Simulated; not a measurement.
Cost and result for the atomization energy of C3H8OSi (`C=COC[SiH3]`) (13 atoms, 12 bonds).

```xyz
13

C     1.1700   -0.5974   -1.9649
C    -0.0882   -0.8059   -1.5919
O    -0.6853   -0.4310   -0.4437
C     0.1133    0.2730    0.4905
Si   -0.9487    0.6832    1.9967
H     1.4929   -0.9669   -2.9280
H     1.8949   -0.0754   -1.3559
H    -0.7950   -1.3334   -2.2235
H     0.9795   -0.3342    0.7872
H     0.5074    1.1937    0.0388
H    -0.0951    1.4209    2.9659
H    -1.4492   -0.5635    2.6287
H    -2.0965    1.5370    1.5999
```

Charge 0, multiplicity 1. Geometry: relaxed with PBE0-D4/def2-TZVP. It is one conformer, not always the lowest. Program: an electronic-structure code. All runs use 4 threads of an Arm Neoverse V2 on a shared host. Times are those of one run each, without the atoms' runs, and a repeat can differ threefold. Electronic energies, without spin–orbit coupling; frozen cores. CCSD(T)/CBS adds CCSD(T) − MP2 in def2-TZVPP to the MP2 limit, and its time is that of the two runs behind it. T1 = 0.013.

CCSD(T)/CBS is a level of theory with its own doubt, some kJ/mol a heavy atom from the limit and from the frozen cores, so smaller differences don't rank the functionals.

| level | functions | wall time | atomization (kJ/mol) | difference from CCSD(T)/CBS | per bond |
| --- | --- | --- | --- | --- | --- |
| LDA (SPW92)/def2-TZVPP | 278 | 1.3 s | 5538.9 | 689.8 | 57.5 |
| BHLYP-D4/def2-TZVPP | 278 | 3.1 s | 4724.0 | -125.1 | -10.4 |
| CAM-B3LYP-D4/def2-TZVPP | 278 | 3.5 s | 4877.2 | 28.1 | 2.3 |
| r2SCANh-D4/def2-TZVPP | 278 | 5 s | 4833.1 | -16.0 | -1.3 |
| revPBE-D4/def2-TZVPP | 278 | 5.5 s | 4827.3 | -21.8 | -1.8 |
| r2SCAN-D4/def2-TZVPP (with forces) | 278 | 5.5 s | 4861.4 | 12.3 | 1.0 |
| PBE-QIDH/def2-TZVPP | 278 | 6 s | 4816.1 | -33.0 | -2.8 |
| CCSD(T)/def2-SVP | 114 | 6.5 s | 4614.4 | -234.7 | -19.6 |
| ωB97X-V/def2-TZVPP | 278 | 9 s | 4863.5 | 14.4 | 1.2 |
| B97M-V/def2-TZVPP | 278 | 9.5 s | 4857.3 | 8.2 | 0.7 |
| MP2/def2-QZVPP | 538 | 27 s | 4853.6 | 4.5 | 0.4 |
| CCSD(T)/def2-TZVPP | 278 | 3.5 min | 4731.7 | -117.4 | -9.8 |
| CCSD(T)/CBS(def2) | – | 3.9 min | 4849.1 | 0.0 | 0.0 |

The D4 term adds +38.5 kJ/mol with B3LYP and +20.3 kJ/mol with PBE0; it sums over pairs of atoms, weighted by their polarisabilities, and B3LYP, whose exchange is more repulsive, gets the larger term. In def2-TZVPP, CCSD(T) changes the Hartree–Fock value by +1168.4 kJ/mol (the triples alone add +67.8 kJ/mol) and MP2 changes it by +1220.8 kJ/mol; breaking electron pairs costs correlation energy, which Hartree–Fock lacks. At CCSD(T), def2-SVP lies −234.7 kJ/mol from the extrapolated value and def2-TZVPP −117.4 kJ/mol: correlation converges slowly with the basis, and small sets miss more of it in the bonded molecule than in its fragments.

B3LYP here is the variant with VWN-RPA as its local correlation; programs differ in this.
